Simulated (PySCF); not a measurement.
Al2(mu-Cl)2(F)4 (Al2Cl2F4), SMILES [F][Al]([F])[Cl].[F][Al]([F])[Cl] (of the two monomers; the molecule is their bridged dimer), neutral, multiplicity 1. Atoms are numbered in the order given.

```xyz
8

Al     0.0000     0.0000     1.5809
Al     0.0000     0.0000    -1.5809
Cl     0.0000     1.6370     0.0000
F     -1.4488     0.0000     2.3729
F      1.4488     0.0000     2.3729
Cl     0.0000    -1.6370     0.0000
F     -1.4488     0.0000    -2.3729
F      1.4488     0.0000    -2.3729
```

The structure is a stationary point at B3LYP-D3(BJ)/def2-SVP. The isomer is the one that the SMILES or the coordinates give; other isomers of the formula were not compared.

The numbers are results of C-PCM-ωB97X/def2-SVP (PySCF), not measurements.

The values are the electrostatic part of the solvation free energy, E(continuum) − E(gas) at the gas-phase geometry, in a cavity of scaled van der Waals radii (PySCF's table); cavitation and dispersion terms are not included. A continuum can't describe solvent molecules that bind to the metal. In vacuum the orbital gap is 14.58 eV. The dipole moment in vacuum is 0.00 D.

```csv
solvent,ε,ΔG(elec) (kcal/mol),dipole (D),gap (eV)
water,78.36,-10.9,0.00,14.52
acetone,20.49,-10.5,0.00,14.52
toluene,2.37,-6.2,0.00,14.55
```
